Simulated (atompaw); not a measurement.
**magnesium: variants of one PAW (atompaw) potential**

Base potential:

magnesium, PAW, made with atompaw 4.2.0.5 (LDA (PW92), scalar-relativistic). Core [He] 2s2, reference 2p6 3s1.5 3p0 (charge +0.5). Waves: 3s (bound): rc 1.95 bohr; 3s channel at 4.05 Ry: rc 2.10 bohr; 2p (bound): rc 0.95 bohr; 3p (bound, empty): rc 1.05 bohr; 3d channel at 0.35 Ry: rc 2.10 bohr. Local part: ultrasoft scheme with l = 3 at 0 Ry, radius 1.95 bohr. Core correction: smooth core density matched at 1.35 bohr. Augmentation charge: gaussian compensation charge, radius 1.65 bohr; PAW radius 2.10 bohr; waves and projectors: custom polynom vanderbiltortho.

Cutoffs, loose and tight: the cutoffs (Ry, on a coarse ladder) from which the occupation-weighted sum of valence levels, in a spherical-Bessel basis at the reference potential, stays within 10 and 1 mRy of its value at 400 Ry. They see the waves, projectors and local potential, not the compensation charge or the core. A dash means not determined.

A true bound ghost makes a file unfit for plane-wave use even where its test errors are small: the radial tests pick states by their node count and pass the ghost by.

| change | outcome | cutoff, loose | cutoff, tight | bound ghosts |
| --- | --- | --- | --- | --- |
| base | generated | 120 Ry | 160 Ry | s |
| wave 3d channel at 0.35 Ry: rc 2.10 bohr becomes 3d channel at 0.35 Ry: rc 1.64 bohr | generated | 120 Ry | 160 Ry | s |
| reference 2p6 3s0 3p0; added wave 3d channel at 1.65 Ry: rc 1.85 bohr | failed: atompaw: The overlap operator has at least one negative eigenvalue! | – | – | – |
| augmentation gaussian compensation charge, radius 1.65 bohr; PAW radius 2.10 bohr; waves and projectors: custom rrkj gramschmidtortho | generated | 90 Ry | 160 Ry | none |
| local potential troulliermartins scheme with l = 3 at 0 Ry, radius 1.95 bohr | failed: atompaw: The overlap operator has at least one negative eigenvalue! | – | – | – |
| augmentation besselshape compensation charge, radius 1.65 bohr; PAW radius 2.10 bohr; waves and projectors: custom polynom vanderbiltortho | generated | 120 Ry | 160 Ry | s |
| augmentation gaussian compensation charge, radius 1.52 bohr; PAW radius 2.10 bohr; waves and projectors: custom polynom vanderbiltortho | generated | 120 Ry | 160 Ry | s |
| wave 3d channel at 0.35 Ry: rc 2.10 bohr becomes 3d channel at 9.12 Ry: rc 2.10 bohr | generated | 120 Ry | 160 Ry | s |
| local potential ultrasoft scheme with l = 3 at 0 Ry, radius 0.90 bohr | generated | 110 Ry | 160 Ry | s |
| core correction smooth core density matched at 1.68 bohr | generated | 120 Ry | 160 Ry | s |
| all radii scaled by about 0.94 (s 1.84, p 0.90, d 1.98 bohr); local potential ultrasoft scheme with l = 3 at 0 Ry, radius 1.84 bohr; augmentation gaussian compensation charge, radius 1.56 bohr; PAW radius 1.98 bohr; waves and projectors: custom polynom vanderbiltortho; core correction smooth core density matched at 1.28 bohr | generated | 140 Ry | 180 Ry | none |

Cost: 11 timed runs behind this (2 unconverged or failed) lasted 0.31 to 0.57 s of wall time each (median 0.53 s), on one thread (processor not recorded).
